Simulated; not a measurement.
Reactions of `FCOC(F)(F)F`.

Computed with an electronic-structure code on PBE0-D4/def2-TZVP structures; ΔE is electronic, products minus reactants. CCSD(T)/CBS is the MP2 limit (def2-TZVPP, def2-QZVPP) plus CCSD(T) − MP2 in def2-TZVPP, frozen cores. This one scheme is used for every species. Functionals use def2-TZVPP. Each species was taken in one conformer, which may not be the lowest.

```tsv
reaction	MP2/CBS(def2) (kcal/mol)	CCSD/CBS(def2) (kcal/mol)	HF/CBS(def2) (kcal/mol)	B2PLYP (kcal/mol)	CCSD(T)/CBS(def2) (kcal/mol)
`FCOC(F)(F)F` + `FBS` → `FBSCF` + `OC(F)(F)F`	-4.0	-2.3	0.8	-2.1	-2.7
`FCOC(F)(F)F` + CH₃OH → `OCC(F)(F)F` + `OCF`	-6.8	-6.3	-3.2	-5.6	-6.3
`FCOC(F)(F)F` + `OBO` → `OBOCF` + `OC(F)(F)F`	-0.7	-0.8	-1.6	-1.0	-0.6
`FCOC(F)(F)F` + `OBF` → `FBOC(F)(F)F` + `OCF`	3.1	2.7	1.8	2.9	2.9
`FCOC(F)(F)F` + CH₄ → `CCOC(F)(F)F` + H–F	-10.4	-8.6	-3.4	-5.5	-8.7
`FCOC(F)(F)F` + CH₄ → `CC(F)(F)OCF` + H–F	-6.9	-5.1	1.5	-2.1	-5.4
```

Largest T1 diagnostic: 0.014, for `FBS`.

Wall times of runs on species here: CCSD(T)/def2-QZVPP single point (6 runs), 0.75 s to 3.1 min each. They ran on 2 threads of AMD EPYC 7R13 (where recorded), plus one NVIDIA H100 GPU for one of the runs. Some shared hosts and GPUs; development build.
